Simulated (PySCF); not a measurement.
Cartesian coordinates in Å; atom numbers follow the order of the lines, from 1:
```xyz
15

W    -0.038   -0.004   -0.498
As    0.166   -0.016    2.111
H     1.497    0.267    2.773
H    -0.170   -1.267    2.894
H    -0.660    0.947    2.934
C    -0.196    0.006   -2.505
O    -0.286    0.011   -3.649
C     2.018   -0.029   -0.660
O     3.159   -0.041   -0.754
C    -2.094    0.025   -0.335
O    -3.236    0.043   -0.256
C    -0.016    2.058   -0.489
O    -0.006    3.203   -0.493
C    -0.073   -2.066   -0.509
O    -0.098   -3.211   -0.520
```

Geometry: PBE0-D3(BJ)/def2-SVP; GIAO shifts from PySCF, gas phase, scalar relativity only through the core potential, averaged over equivalent atoms.

At KT2/pcSseg-1 (def2-TZVP on W) (266 basis functions, 5 min wall time on 1 thread of an Intel Xeon, shared host):
```
         atoms  δ (ppm)
           As2    235.9
      H3/H4/H5     4.11
            C6    196.0
C8/C10/C12/C14    191.2
            O7    396.4
O9/O11/O13/O15    390.6
```

Chemical shifts δ = σref − σ; AsH3 for ⁷⁵As (σref 1919.92); TMS for ¹H (σref 31.18), ¹³C (σref 183.22); ¹⁷O (σref 330.66) against H2O, all at this level.

Estimate the result of repeating the calculation with PBE0/pcSseg-1 (def2-TZVP on W).

Results:


| atoms | δ at PBE0/pcSseg-1 (def2-TZVP on W) | change |
| --- | --- | --- |
| As2 | 242.2 | +6.3 |
| H3/H4/H5 | 4.09 | -0.02 |
| C6 | 218.4 | +22.4 |
| C8/C10/C12/C14 | 214.2 | +23.0 |
| O7 | 416.9 | +20.5 |
| O9/O11/O13/O15 | 412.8 | +22.2 |

Shifts are taken against calculated references (same method and geometry level): ⁷⁵As (σref 1910.42) against AsH3; ¹H (σref 31.27), ¹³C (σref 184.41) vs TMS; ¹⁷O (σref 334.56) against H2O.

The largest change is at C8/C10/C12/C14 (carbon bonded to O, W). Cost: 266 basis functions, 5.1 min wall time on 1 thread of an Intel Xeon, shared host.

W is described by an effective core potential, so it has no shielding of its own here; spin–orbit effects on the atoms bonded to it, which can be large, are absent, and the values of these neighbours are rough. Relativistic effects, spin–orbit coupling among them, are left out; they matter for As and for the light atoms bonded to it. Unscaled 17O shifts of doubly bonded oxygen tend to come out too high, by tens of ppm or more. Experimental scales use liquid or dissolved standards, which lie at an offset from isolated H2O (liquid H2O: subtract about 36 ppm).
